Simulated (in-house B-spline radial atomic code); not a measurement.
Ionisation energies along the 69-electron series, configuration 1s2 2s2 2p6 3s2 3p6 3d10 4s2 4p6 4d10 4f14 5s2 5p6 5d3/2(1), as differences of self-consistent energies. Dirac energy differences include first-order Breit, QED and recoil terms. NIST's values go from ground level to ground level; the uncertainty of those that are theory runs from under 0.1 % in few-electron ions to several per cent in heavy many-electron ones. Computed with a B-spline radial code for spherical atoms: Dirac-Hartree-Fock, jj configuration that fills j = l - 1/2 first, finite nuclei.

```tsv
ion	configuration after	ionisation energy (eV)	IE/(q+1)² (eV)	-ε less Coulomb ΔSCF (eV)	Breit and QED recoil part (eV)	tabulated value (eV)	tabulated kind	computed minus tabulated (eV)
Hf3+	[Xe] 4f14	32.3	2.0169	0.32403	0.0047278	33.37	semi-empirical	-1.1
Ta4+	[Xe] 4f14	?	?	?	?	?	semi-empirical	?
W5+	[Xe] 4f14	63.6	1.7666	0.38952	-0.0037395	64.77	semi-empirical	-1.2
Re6+	[Xe] 4f14	81.6	1.6645	0.40914	-0.01013	82.71	semi-empirical	-1.1
Os7+	[Xe] 4f14	101.0	1.5774	0.42461	-0.017823	102.02	semi-empirical	-1.1
Ir8+	[Xe] 4f14	121.7	1.5028	0.43748	-0.026788	122.7	semi-empirical	-1.0
Pt9+	[Xe] 4f14	143.8	1.4385	0.44862	-0.037026	144.9	semi-empirical	-1.1
Au10+	[Xe] 4f14	167.3	1.3825	0.45856	-0.048548	168.2	semi-empirical	-0.9
Hg11+	[Xe] 4f14	192.0	1.3334	0.46763	-0.061376	192.7	semi-empirical	-0.7
Tl12+	[Xe] 4f14	218.0	1.29	0.47606	-0.075538	218.3	semi-empirical	-0.3
Pb13+	[Xe] 4f14	245.3	1.2514	0.484	-0.091061	245.1	semi-empirical	0.2
Bi14+	[Xe] 4f14	273.8	1.2168	0.49155	-0.10798	272.6	semi-empirical	1.2
Po15+	[Xe] 4f14	303.5	1.1857	0.49878	-0.12634	304	tabulated theory	-0.5
At16+	[Xe] 4f14	334.5	1.1575	0.50576	-0.14615	335	tabulated theory	-0.5
Rn17+	[Xe] 4f14	366.7	1.1318	0.5125	-0.16748	367	tabulated theory	-0.3
Fr18+	[Xe] 4f14	?	?	?	?	?	tabulated theory	?
Ra19+	[Xe] 4f14	434.8	1.0869	0.52545	-0.21478	435	tabulated theory	-0.2
Ac20+	[Xe] 4f14	?	?	?	?	?	tabulated theory	?
Th21+	[Xe] 4f14	507.6	1.0489	0.5378	-0.26856	508	tabulated theory	-0.4
Pa22+	[Xe] 4f14	545.9	1.0319	0.54378	-0.29798	546	tabulated theory	-0.1
U23+	[Xe] 4f14	585.3	1.0162	0.54965	-0.32915	585	tabulated theory	0.3
Np24+	[Xe] 4f14	626.0	1.0016	0.55542	-0.36208	626	tabulated theory	0.0
```

Fill in the row of Ta4+.

ionisation energy (eV): 47.1; IE/(q+1)² (eV): 1.8853; -ε less Coulomb ΔSCF (eV): 0.36301; Breit and QED recoil part (eV): 0.0012761; tabulated value (eV): 48.272; computed minus tabulated (eV): -1.1.

Fill in the row of Fr18+.

ionisation energy (eV): 400.1; IE/(q+1)² (eV): 1.1084; -ε less Coulomb ΔSCF (eV): 0.51906; Breit and QED recoil part (eV): -0.19034; tabulated value (eV): 400; computed minus tabulated (eV): 0.1.

Fill in the row of Ac20+.

ionisation energy (eV): 470.6; IE/(q+1)² (eV): 1.0671; -ε less Coulomb ΔSCF (eV): 0.53169; Breit and QED recoil part (eV): -0.24083; tabulated value (eV): 470; computed minus tabulated (eV): 0.6.

How far is this level of theory from the measured and semi-empirical values?

Over those 12 rows the differences run from -1.17 to +1.18 eV (mean absolute value 0.91 eV). The calculation leaves out correlation and, in open shells, the multiplet splittings that an average leaves out.

Cost: 44 timed runs behind this needed 0.75 to 3 s of wall time each (median 1.2 s), on one thread (processor not recorded).
